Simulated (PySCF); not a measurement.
The numbers are results of PBE-D3(BJ)/def2-TZVP // PBE0-D3(BJ)/def2-SVP in PySCF, not measurements. Gas-phase values, no solvent. One relaxed conformer stands for a flexible species; it need not be the lowest. Excitations are Tamm–Dancoff values on a coarser integration grid. The basis has no diffuse functions, so Rydberg states are missing or too high.

Reference species (SMILES): `[Si]([SiH2]F)([SiH3])([SiH3])[SiH3]` (F–Si–Si–Si torsion 180°) (neutral, multiplicity 1).

| Property | Result |
|---|---|
| S1–T1 gap (TDA) | 0.49 eV |
| HOMO–LUMO gap | 5.05 eV |
| LUMO | -1.87 eV |
| T1 excitation (TDA) | 4.72 eV |

After one change: the S1–T1 gap (TDA) falls by 0.16 eV; the HOMO–LUMO gap rises by 0.30 eV; the LUMO hardly moves; the T1 excitation (TDA) rises by 0.32 eV.

Question: Which change was made? The new species is one of these.
(A) `C#C[SiH2][Si]([SiH3])([SiH3])[SiH3]`
(B) `B[SiH2][Si]([SiH3])([SiH3])[SiH3]`
(C) `[SiH3][SiH2][Si]([SiH3])([SiH3])[SiH3]` (Si–Si–Si–Si torsion 180°)
(D) `N#C[SiH2][Si]([SiH3])([SiH3])[SiH3]`

Answer: D, `N#C[SiH2][Si]([SiH3])([SiH3])[SiH3]`
